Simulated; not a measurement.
Reactions of CH$_{5}$ClSi$_{2}$, SMILES `ClC1[SiH2][SiH2]1`.

Isolated molecules relaxed with PBE0-D4/def2-TZVP; ΔE leaves out vibrations. CCSD(T)/CBS is the MP2 limit (def2-TZVPP, def2-QZVPP) plus CCSD(T) − MP2 in def2-TZVPP, frozen cores. This one scheme is used for every species, atoms too. No spin–orbit coupling; open shells (•) take unrestricted orbitals. Spin–orbit coupling would lower the free atoms: a little for C, Cl, Si. One conformer a species, not always the lowest. Close contacts that the SMILES don't draw, and that count in the energies: H···Si 1.61 Å in `ClC1[SiH2][SiH2]1`; H···Si 1.62 Å in `C[Si@H]1[SiH2][C@H]1Cl`.

Question: Order these by ΔE at CCSD(T)/CBS, lowest first. (Estimate.)
A. `ClC1[SiH2][SiH2]1` + NH₃ → `NC1[SiH2][SiH2]1` + HCl
B. `ClC1[SiH2][SiH2]1` + CH₃SH → `CSC1[SiH2][SiH2]1` + HCl
C. `ClC1[SiH2][SiH2]1` → `Cl[SiH]1C[SiH2]1`
D. `ClC1[SiH2][SiH2]1` + `CC[Si]S` → `C[Si@H]1[SiH2][C@H]1Cl` + `C[Si]S`
E. `ClC1[SiH2][SiH2]1` → C• + Cl• + 5 H• + 2 Si•

Answer: C (-203.8 kJ/mol), B (-81.8 kJ/mol), D (-71.2 kJ/mol), A (-14.7 kJ/mol), E (+2720.3 kJ/mol).

Largest T1 diagnostic: 0.015, for `ClC1[SiH2][SiH2]1`.

Wall-clock times of runs on species here (2 to 13 atoms): PBE0-D4/def2-TZVPP single point (10 runs), 0.2 to 6 s each; PBE0-D4/def2-TZVP vibrational analysis (8 runs), 1.5 s to 6.8 min each. They ran on 2 to 4 threads of various AMD EPYC, Arm Neoverse and Intel Xeon processors (where recorded). Some hosts were shared, and the program was a development build.
